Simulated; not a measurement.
Geometry (Å), basis def2-TZVPD:
```xyz
4

Ta     0.01878    -0.03175    -0.09651
O     -1.40466    -1.07952     0.11257
O     -0.42964     1.61973    -0.58565
F      1.47817    -0.22268     1.20331
```

Output of a run of the program:

```
Functional definition: wB97X
integrals: 0.10 GiB planned
949 factors; their error is unknown
integrals: 0.14 GiB planned
245 factors; integrals over basis functions are off by at most 2.0e-5 eV
mean field: 0.80 GiB planned
mean field evaluation 1: about -8346.5503 eV, gradient 1.1e2 eV
mean field evaluation 2: about -8151.9074 eV, gradient 3.2e2 eV
mean field evaluation 4: about -8366.9362 eV, gradient 2.0e1 eV
mean field evaluation 8: about -8367.4603 eV, gradient 9.7e-2 eV
mean field evaluation 16: about -8367.4533 eV, gradient 6.9e-4 eV
mean field -8367.45328335 eV, -307.4982364996 hartree, gradient 4.9e-5 eV, S^2 0.000000; 0 other end points of the search recorded, 0 dependent functions left out
reference -8367.45323558 eV, -307.4982347442 hartree; 19, 19 occupied and 144, 144 virtual orbitals, 949 factors
Total energy: -8367.45323558 eV, -307.4982347442 hartree
```

Question: Write an input that produces this run.

Answer: This is not unique; one that fits is 
Input:
```yaml
crystal:
  periodic: [false, false, false]
  atoms:
    - {symbol: Ta, position_ang: [0.01877785, -0.03174698, -0.09650922]}
    - {symbol: O, position_ang: [-1.40465735, -1.07952295, 0.11257024]}
    - {symbol: O, position_ang: [-0.42963557, 1.61973301, -0.58564700]}
    - {symbol: F, position_ang: [1.47817337, -0.22268347, 1.20330967]}
basis:
  gaussian:
    orbitals: def2-TZVPD
hamiltonian:
  xc: {name: wB97X}
```
